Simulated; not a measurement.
Cn I, configuration [Rn] 5f14 6d10 7s2 (a chosen configuration; the ground configuration is not known). All-electron calculation, Dirac Kohn-Sham, exchange-only PBE, spin-unpolarised, spherical densities, point nucleus. Program: a radial shooting solver on a logarithmic mesh with Libxc functionals.

Normalised radial functions P(r) = r R(r) (large component), r in bohr:

```
   r/bohr * 7s1/2, o 6d5/2 (the largest magnitude, 0.825, reaches the edge; | marks zero, & curves that meet)
 0.001934                             o *
 0.002269                             o *
 0.002663                             o *
  0.00315                             o *
 0.003697                             o *
 0.004339                             o *
 0.005132                             o *
 0.006023                             o *
 0.007068                             o*
 0.008361                             o*
 0.009811                             &
  0.01151                            *o
  0.01362                            *|o
  0.01598                           * |o
  0.01876                          *  |o
  0.02219                          *  | o
  0.02604                          *  | o
  0.03056                          *  |  o
  0.03614                           * |   o
  0.04242                             *    o
  0.04978                             |*    o
  0.05888                             |  *  o
   0.0691                             |   *  o
  0.08109                             |   * o
  0.09516                             |  *o
   0.1126                             |*o
   0.1321                           & |
    0.155                       o*    |
   0.1834                     o *     |
   0.2152                    o    *   |
   0.2525                      o      *
   0.2987                            o|    *
   0.3506                             |    o  *
   0.4114                             |      *   o
   0.4866                             | *          o
   0.5711                        *    |          o
   0.6702                   *         |   o
   0.7928                 *      o    |
   0.9303              o      *       |
    1.092       o                     *
    1.291   o                         |         *
    1.516  o                          |                 *
    1.779    o                        |                      *
    2.104        o                    |                       *
    2.469             o               |                     *
    2.897                 o           |                  *
      3.4                     o       |             *
    4.022                        o    |         *
     4.72                          o  |     *
    5.539                           o |  *
    6.552                            o| *
    7.689                             o*
    9.023                             &
    10.67                             &
    12.53                             &
```

7s1/2: eigenvalue -8.614 eV, 6 radial nodes at r = 0.0100, 0.0444, 0.116, 0.251, 0.509, 1.10 bohr, <r> = 2.48 bohr, 90 % of the charge inside 3.68 bohr. 6d5/2: eigenvalue -5.920 eV, 3 radial nodes at r = 0.121, 0.308, 0.725 bohr, <r> = 1.85 bohr, 90 % of the charge inside 2.86 bohr.

Timing: the run behind this took 0.34 s on one thread (processor not recorded).
